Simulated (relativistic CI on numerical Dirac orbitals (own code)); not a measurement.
# Electric-dipole transitions in Mt XIII

Computed by Dirac-Coulomb-Breit CI, separate exchange-only KLI orbitals for each configuration, a model potential for QED, unscaled Slater integrals (own radial code, finite nucleus).

Configurations in the expansion (outside the closed core [Xe] 4f14): 5d10 5f11 6s2 6p6, 5d10 5f13 6s2 6p4, 5d10 5f12 6s2 6p5, 5d10 5f13 6p6, 5d10 5f13 6s 6p5, 5d10 5f12 6s 6p6, 5d10 5f12 6s2 6p4 7s, 5d10 5f11 6s 6p6 6d, 5d10 5f10 6s2 6p6 6d, 5d10 5f12 6s 6p5 7s, 5d9 5f12 6s2 6p6, 5d10 5f9 6s2 6p6 7s2, 5d10 5f12 6p6 7s, 5d8 5f13 6s2 6p6, 5d9 5f13 6s 6p6. Levels of other configurations are missing.

| λ vac (Å) | Lower | Upper | A (s⁻¹) | log gf | S velocity/length |
| --- | --- | --- | --- | --- | --- |
| 141.62 | 5d10 5f13 6s2 6p4 2G°_9/2 [1] | 5d10 5f13 6s 6p5 2F_7/2 [148] | 7.45e+10 | 0.25 | 0.81 |
| 142.64 | 5d10 5f13 6s2 6p4 2F°_5/2 [7] | 5d10 5f13 6s 6p5 2F_5/2 [153] | 1.72e+11 | 0.50 | 0.86 |
| 142.84 | 5d10 5f13 6s2 6p4 2F°_7/2 [4] | 5d10 5f13 6s 6p5 2F_7/2 [148] | 1.21e+11 | 0.47 | 0.86 |
| 142.96 | 5d10 5f13 6s2 6p4 2G°_9/2 [1] | 5d10 5f13 6s 6p5 4G_9/2 [146] | 7.38e+10 | 0.35 | 0.81 |
| 143.10 | 5d10 5f13 6s2 6p4 4G°_11/2 [2] | 5d10 5f13 6s 6p5 4G_9/2 [146] | 1.83e+11 | 0.75 | 0.85 |
| 143.67 | 5d10 5f13 6s2 6p4 2G°_9/2 [10] | 5d10 5f13 6s 6p5 2G_7/2 [155] | 2.30e+11 | 0.75 | 0.84 |
| 144.05 | 5d10 5f13 6s2 6p4 2D°_5/2 [5] | 5d10 5f13 6s 6p5 2D_5/2 [149] | 1.27e+11 | 0.38 | 0.83 |
| 144.96 | 5d10 5f13 6s2 6p4 2G°_7/2 [11] | 5d10 5f13 6s 6p5 2F_5/2 [153] | 1.95e+11 | 0.57 | 0.85 |
| 145.26 | 5d10 5f13 6s2 6p4 2G°_9/2 [1] | 5d10 5f13 6s 6p5 2F_7/2 [144] | 6.18e+10 | 0.19 | 0.84 |
| 146.53 | 5d10 5f13 6s2 6p4 2F°_7/2 [4] | 5d10 5f13 6s 6p5 2F_7/2 [144] | 1.03e+11 | 0.42 | 0.89 |
| 149.11 | 5d10 5f13 6s2 6p4 2F°_7/2 [6] | 5d10 5f13 6s 6p5 2D_5/2 [149] | 1.79e+11 | 0.55 | 1.00 |
| 149.87 | 5d10 5f13 6s2 6p4 2G°_9/2 [10] | 5d10 5f13 6s 6p5 2G_9/2 [152] | 1.24e+11 | 0.62 | 0.87 |
| 150.68 | 5d10 5f13 6s2 6p4 2F°_7/2 [6] | 5d10 5f13 6s 6p5 4G_9/2 [146] | 8.73e+10 | 0.47 | 1.05 |
| 151.54 | 5d10 5f13 6s2 6p4 2D°_3/2 [3] | 5d10 5f13 6s 6p5 2F_5/2 [142] | 1.07e+11 | 0.35 | 0.88 |
| 152.13 | 5d10 5f13 6s2 6p4 2G°_9/2 [1] | 5d10 5f13 6s 6p5 4F_7/2 [140] | 9.76e+10 | 0.43 | 0.91 |
| 152.73 | 5d10 5f13 6s2 6p4 4G°_11/2 [2] | 5d10 5f13 6s 6p5 4G_11/2 [139] | 1.45e+11 | 0.79 | 0.89 |
| 153.12 | 5d10 5f13 6s2 6p4 2G°_9/2 [1] | 5d10 5f13 6s 6p5 4F_9/2 [138] | 4.91e+10 | 0.24 | 0.91 |
| 153.29 | 5d10 5f13 6s2 6p4 4G°_11/2 [2] | 5d10 5f13 6s 6p5 4F_9/2 [138] | 6.94e+10 | 0.39 | 0.91 |
| 162.09 | 5d10 5f12 6s2 6p5 4H°_13/2 [13] | 5d10 5f12 6s2 6p4 7s 4G_11/2 [173] | 9.22e+10 | 0.64 | 0.93 |
| 165.83 | 5d10 5f12 6s2 6p5 4I°_15/2 [14] | 5d10 5f12 6s2 6p4 7s 4I_15/2 [164] | 1.10e+11 | 0.86 | 1.00 |

Terms are leading LS components. Brackets give the number of a level in order of energy, since labels repeat. The list gives strong lines, with weight on those to low levels, among the lowest 200 of 2975 levels, so that lines to higher ones, which can be the strongest, are missing. Levels whose partners in the same complex of configurations lie outside the list can be far off, and so can their lines. Rates are taken at the computed energies, electric ones in the length gauge. A velocity-to-length ratio far from 1 marks an uncertain rate.

At this charge transitions that keep the count of f electrons are usually good to a few per cent. Levels and lines within the n = 5 or 6 shells can be off by up to 10 % or somewhat more, and those that change n by about 2 %, since core polarisation is missing. Levels that differ in their count of f electrons can be misplaced by several ten thousand cm⁻¹, since the correlation energy of f electrons is missing or only estimated; rates across such gaps can be off by orders of magnitude. The computed lowest level isn't the tabulated ground level, which NIST ASD gives as 5f11 4I°15/2; for such ions that label comes from theory and may be the wrong one.

LS names give the leading component of a level, which can be under half, so a name can repeat, a term be missing and a line seem to break the LS rules.

The run behind this took 5.7 s on one thread (processor not recorded).
